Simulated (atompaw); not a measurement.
## Pseudopotential generation for praseodymium (Pr): PAW (atompaw), PBE, scalar-relativistic.

Input for atompaw 4.2.0.5:

```
Pr 59
GGA-PBE scalarrelativistic loggrid 2001 logderivrange -5 5 251
6 6 5 4 0 0
6 1 0
5 2 0
4 3 3
0 0 0
c
c
c
c
v
v
c
c
c
v
v
c
c
v
v
3
3.00 2.25 2.85 1.55
n
n
y
1
n
y
0.65
n
custom polynom2 7 10 vanderbiltortho sinc
4 -0.5 ultrasoft
2.05
3.00
2.75
3.00
3.00
3.00
1.00
1.00
PWSCFOUT
UPFDX 0.0125d0 UPFXMIN -7.d0 UPFZMESH 59.d0
END
```

Command:

```bash
atompaw < Pr.input > Pr.log
```

The program printed (summary file):

```
Completed calculations for Pr (AE)

 Exchange-correlation type: GGA, Perdew-Burke-Ernzerhof

 Radial integration grid is logarithmic
 r0 =   1.1407368E-04 h =   6.7303470E-03   n =      2001 rmax =   8.0000000E+01

 Scalar relativistic calculation

 AEatom converged in  99 iterations
   nz     =  59.00
   delta  =       6.109333534548E-16

 All Electron Orbital energies:
  n  l      occupancy      energy
  1  0      2.0000000E+00 -3.0735353E+03
  2  0      2.0000000E+00 -4.9445354E+02
  3  0      2.0000000E+00 -1.0667456E+02
  4  0      2.0000000E+00 -2.1203752E+01
  5  0      2.0000000E+00 -2.8685294E+00
  6  0      2.0000000E+00 -2.5449263E-01
  2  1      6.0000000E+00 -4.4240115E+02
  3  1      6.0000000E+00 -9.0190766E+01
  4  1      6.0000000E+00 -1.5819602E+01
  5  1      6.0000000E+00 -1.5783161E+00
  6  1      0.0000000E+00 -9.1525607E-02
  3  2      1.0000000E+01 -6.7059489E+01
  4  2      1.0000000E+01 -8.1220827E+00
  5  2      0.0000000E+00 -1.4878153E-01
  4  3      3.0000000E+00 -9.2037858E-02

 Total energy
   Total                    :   -18474.66115849297057

 ---
 Completed calculations for Pr (SC)

 Exchange-correlation type: GGA, Perdew-Burke-Ernzerhof

 Radial integration grid is logarithmic
 r0 =   1.1407368E-04 h =   6.7303470E-03   n =      2001 rmax =   8.0000000E+01

 Scalar relativistic calculation

 SCatom converged in   4 iterations
   nz     =  59.00
   delta  =       1.734892201675E-15

 Valence Electron Orbital energies:
  n  l      occupancy      energy
   5  0      2.0000000E+00 -2.8685294E+00
   6  0      2.0000000E+00 -2.5449263E-01
   5  1      6.0000000E+00 -1.5783161E+00
   6  1      0.0000000E+00 -9.1525607E-02
   5  2      0.0000000E+00 -1.4878153E-01
   4  3      3.0000000E+00 -9.2037860E-02

 Total energy
   Total                    :   -18474.66115850120696
   Valence                  :     -507.89335645027700

 PAW parameters:
       lmax =            3
         rc =    3.0171456802732606
        irc =         1514
   rc_shape =    2.2589353834508716
    rc_vloc =    2.8589841735363035
    rc_core =    1.5600251192952435
   Vloc: Non norm-conserving form with l= 4;e=  -5.0000E-01
   Projector type: improved polynomial pseudization + Vanderbilt ortho.
   Sinc^2 compensation charge shape zeroed at   2.2589E+00

 Number of basis functions     8
 No.   n  nodes  l      Energy         Cp coeff         Occ
  1    5    4    0   -0.2868529E+01 -0.1229141E+02  0.2000000E+01
  2    6    5    0   -0.2544926E+00  0.1080737E+02  0.2000000E+01
  3    5    3    1   -0.1578316E+01  0.1657454E+02  0.6000000E+01
  4    6    4    1   -0.9152561E-01 -0.2151109E+03  0.0000000E+00
  5    5    2    2   -0.1487815E+00 -0.7224440E+01  0.0000000E+00
  6  999    3    2    0.1000000E+01 -0.3372431E+00  0.0000000E+00
  7    4    0    3   -0.9203786E-01 -0.8037730E+01  0.3000000E+01
  8  999    1    3    0.6500000E+00 -0.1362330E+02  0.0000000E+00

 Eigenvalues of overlap operator (in the basis of projectors):
    1        2.59519822E-01
    2        7.70520335E-01
    3        1.98278621E+00
    4        2.13446614E+00
    5        3.14716961E+02
    6        7.95126300E+02
    7        1.32028432E+03
    8        2.64649048E+06

 Orbital leakage outside PAW augmentation regions
   orb  is_core?  %out_of_sphere
   1 0    T           0.00
   2 0    T          -0.00
   3 0    T          -0.00
   4 0    T           0.00
   5 0    F           0.89
   6 0    F          84.78
   2 1    T           0.00
   3 1    T           0.00
   4 1    T           0.00
   5 1    F           4.08
   6 1    F          95.67
   3 2    T           0.00
   4 2    T           0.00
   5 2    F          49.07
   4 3    F           3.82

 Summary of PAW energies
   Total valence energy     :   -507.89335095753870
   Smooth energy            :    113.28102982149052
   One center               :   -621.17438077902921
   Smooth kinetic           :    109.35391884142189
   Vloc energy              :      6.37909877077698
   Smooth exch-corr         :    -10.39067074551505
   One-center xc            :   -421.11213372499174
```

A Bessel basis up to 400 Ry misses an occupied level by 0.18 Ry, so cutoffs were not judged. Note: ghost state, extra bound levels that the all-electron valence spectrum of the same l lacks: s at -1.27 eV (other channels not judged).

The run took about 71 s on one core of a shared server CPU.
